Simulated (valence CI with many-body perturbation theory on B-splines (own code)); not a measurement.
# Pa59+: calculated level list

Calculated by relativistic CI+MBPT: four valence electrons over a frozen Dirac-Fock core [Ar] 3d10, a basis of 11 s, 11 p, 9 d, 7 f, 5 g, 2 h, 1 i functions for each j, with the one-electron correlation potential Σ1, the two-electron term Σ2, the three-electron term Σ3, Breit, model QED; selected CI, second order for the rest (own B-spline code, finite nucleus).

The last digits are not significant, and no measured levels were compared; by estimate large intervals hold to a few tenths of a per cent, small ones and those within an open d or f shell to about a per cent.

Levels 1 to 45 of 73, with energies above the lowest level, (4s^2 4p1/2^2) J=0. "Leading %" is the weight of the configuration and term that name the level; weights of strongly mixed levels are sums over their largest components and can fall short. In the jj column 3d3/2^4 stands for four electrons in 3d with j = 3/2.

| No. | Configuration | Term | J | E (eV) | Leading % | Leading jj | g | Second component |
| --- | --- | --- | --- | --- | --- | --- | --- | --- |
| 1 | 4s²4p² | ³P | 0 | 0.00 | 68 | 4s^2 4p1/2^2 (100 %) |  | 32 % 4s²4p² ¹S |
| 2 | 4s²4p² | ³P | 1 | 287.52 | 100 | 4s^2 4p1/2 4p3/2 (100 %) | 1.493 |  |
| 3 | 4s²4p² | ¹D | 2 | 293.19 | 65 | 4s^2 4p1/2 4p3/2 (100 %) | 1.164 | 34 % 4s²4p² ³P |
| 4 | 4s4p³ | ³P° | 2 | 431.26 | 48 | 4s 4p1/2^2 4p3/2 (98 %) | 1.521 | 26 % 4s4p³ ⁵S° |
| 5 | 4s4p³ | ³D° | 1 | 450.68 | 31 | 4s 4p1/2^2 4p3/2 (94 %) | 1.104 | 28 % 4s4p³ ¹P° |
| 6 | 4s²4p4d | ³F° | 2 | 501.77 | 75 | 4s^2 4p1/2 4d3/2 (99 %) | 0.755 | 20 % 4s²4p4d ¹D° |
| 7 | 4s²4p4d | ³D° | 1 | 527.53 | 49 | 4s^2 4p1/2 4d3/2 (94 %) | 0.844 | 29 % 4s²4p4d ¹P° |
| 8 | 4s²4p4d | ³P° | 2 | 575.12 | 47 | 4s^2 4p1/2 4d5/2 (98 %) | 1.287 | 34 % 4s²4p4d ³D° |
| 9 | 4s²4p4d | ³F° | 3 | 576.45 | 50 | 4s^2 4p1/2 4d5/2 (99 %) | 1.108 | 27 % 4s²4p4d ¹F° |
| 10 | 4s²4p² | ³P | 2 | 585.13 | 65 | 4s^2 4p3/2^2 (99 %) | 1.319 | 34 % 4s²4p² ¹D |
| 11 | 4s²4p² | ¹S | 0 | 597.46 | 68 | 4s^2 4p3/2^2 (99 %) |  | 31 % 4s²4p² ³P |
| 12 | 4s4p²4d | ³D | 1 | 647.16 | 46 | 4s 4p1/2^2 4d3/2 (99 %) | 0.456 | 37 % 4s4p²4d ⁵F |
| 13 | 4s4p²4d | ³D | 2 | 652.50 | 30 | 4s 4p1/2^2 4d3/2 (98 %) | 1.124 | 17 % 4s4p²4d ⁵F |
| 14 | 4s4p³ | ³D° | 2 | 712.87 | 49 | 4s 4p1/2 4p3/2^2 (98 %) | 1.551 | 47 % 4s4p³ ⁵S° |
| 15 | 4s4p²4d | ³D | 3 | 716.90 | 36 | 4s 4p1/2^2 4d5/2 (98 %) | 1.341 | 18 % 4s4p²4d ⁵D |
| 16 | 4s4p³ | ³D° | 3 | 725.13 | 97 | 4s 4p1/2 4p3/2^2 (97 %) | 1.320 |  |
| 17 | 4s4p²4d | ³F | 2 | 727.75 | 27 | 4s 4p1/2^2 4d5/2 (97 %) | 1.032 | 22 % 4s4p²4d ¹D |
| 18 | 4s4p³ | ³P° | 0 | 732.77 | 95 | 4s 4p1/2 4p3/2^2 (95 %) |  | 4 % 4s²4p4d ³P° |
| 19 | 4s4p³ | ³P° | 1 | 743.28 | 42 | 4s 4p1/2 4p3/2^2 (95 %) | 1.299 | 20 % 4s4p³ ³D° |
| 20 | 4s4p³ | ¹D° | 2 | 745.06 | 70 | 4s 4p1/2 4p3/2^2 (92 %) | 1.084 | 15 % 4s4p³ ³D° |
| 21 | 4s4p³ | ³S° | 1 | 747.04 | 35 | 4s 4p1/2 4p3/2^2 (98 %) | 1.343 | 24 % 4s4p³ ³P° |
| 22 | 4s²4p4f | ³G | 3 | 805.97 | 72 | 4s^2 4p1/2 4f5/2 (98 %) | 0.818 | 19 % 4s²4p4f ¹F |
| 23 | 4s²4p4d | ³D° | 2 | 811.13 | 49 | 4s^2 4p3/2 4d3/2 (91 %) | 1.051 | 21 % 4s²4p4d ¹D° |
| 24 | 4s²4p4d | ³F° | 3 | 813.32 | 48 | 4s^2 4p3/2 4d3/2 (97 %) | 1.083 | 36 % 4s²4p4d ¹F° |
| 25 | 4s²4p4d | ³P° | 0 | 813.72 | 95 | 4s^2 4p3/2 4d3/2 (95 %) |  | 4 % 4s4p³ ³P° |
| 26 | 4s²4p4d | ³P° | 1 | 813.74 | 54 | 4s^2 4p3/2 4d3/2 (95 %) | 1.100 | 36 % 4s²4p4d ³D° |
| 27 | 4s²4p4f | ³F | 2 | 814.31 | 46 | 4s^2 4p1/2 4f5/2 (98 %) | 0.876 | 31 % 4s²4p4f ¹D |
| 28 | 4s²4p4f | ³D | 3 | 829.42 | 52 | 4s^2 4p1/2 4f7/2 (98 %) | 1.196 | 30 % 4s²4p4f ³F |
| 29 | 4s²4p4f | ³G | 4 | 829.76 | 42 | 4s^2 4p1/2 4f7/2 (99 %) | 1.079 | 30 % 4s²4p4f ¹G |
| 30 | 4s²4p4d | ³F° | 4 | 857.47 | 99 | 4s^2 4p3/2 4d5/2 (99 %) | 1.242 |  |
| 31 | 4s²4p4d | ³P° | 2 | 864.70 | 44 | 4s^2 4p3/2 4d5/2 (97 %) | 1.230 | 42 % 4s²4p4d ¹D° |
| 32 | 4s²4p4d | ³D° | 3 | 880.77 | 63 | 4s^2 4p3/2 4d5/2 (96 %) | 1.206 | 35 % 4s²4p4d ¹F° |
| 33 | 4s²4p4d | ¹P° | 1 | 885.30 | 63 | 4s^2 4p3/2 4d5/2 (98 %) | 1.070 | 24 % 4s²4p4d ³P° |
| 34 | 4p⁴ | ³P | 2 | 887.67 | 59 | 4p1/2^2 4p3/2^2 (87 %) | 1.304 | 28 % 4p⁴ ¹D |
| 35 | 4p⁴ | ¹S | 0 | 898.67 | 56 | 4p1/2^2 4p3/2^2 (87 %) |  | 31 % 4p⁴ ³P |
| 36 | 4s4p²4d | ⁵D | 0 | 922.40 | 81 | 4s 4p1/2 4p3/2 4d3/2 (95 %) |  | 14 % 4s4p²4d ³P |
| 37 | 4s4p²4d | ⁵D | 1 | 922.59 | 51 | 4s 4p1/2 4p3/2 4d3/2 (99 %) | 1.128 | 23 % 4s4p²4d ⁵F |
| 38 | 4s4p²4d | ⁵F | 2 | 923.31 | 43 | 4s 4p1/2 4p3/2 4d3/2 (95 %) | 1.080 | 15 % 4s4p²4d ³F |
| 39 | 4s4p²4d | ⁵F | 3 | 927.14 | 43 | 4s 4p1/2 4p3/2 4d3/2 (97 %) | 1.130 | 35 % 4s4p²4d ³F |
| 40 | 4s4p²4d | ³G | 4 | 938.45 | 32 | 4s 4p1/2 4p3/2 4d3/2 (95 %) | 1.159 | 18 % 4s4p²4d ⁵F |
| 41 | 4s4p²4d | ³F | 2 | 948.01 | 64 | 4s 4p1/2 4p3/2 4d3/2 (94 %) | 0.921 | 10 % 4s4p²4d ³P |
| 42 | 4s4p²4d | ³D | 3 | 952.41 | 31 | 4s 4p1/2 4p3/2 4d3/2 (95 %) | 1.233 | 16 % 4s4p²4d ¹F |
| 43 | 4s4p²4f | ³F° | 2 | 952.82 | 44 | 4s 4p1/2^2 4f5/2 (99 %) | 0.639 | 34 % 4s4p²4f ⁵G° |
| 44 | 4s4p²4d | ³P | 1 | 953.26 | 22 | 4s 4p1/2 4p3/2 4d3/2 (98 %) | 1.380 | 18 % 4s4p²4d ⁵P |
| 45 | 4s4p²4f | ³F° | 3 | 954.33 | 29 | 4s 4p1/2^2 4f5/2 (97 %) | 1.063 | 15 % 4s4p²4f ⁵G° |

The ionisation energy to 4s²4p ²P°1/2 of the next ion comes out as 4078.9 eV (NIST: 4077 ± 7 eV (theoretical)). All 73 levels together are meant to be complete up to 1053.26 eV.

The calculation behind this took 3 min of wall time on one thread of Intel Xeon Platinum 8559C (Emerald Rapids). The host was shared with other jobs.
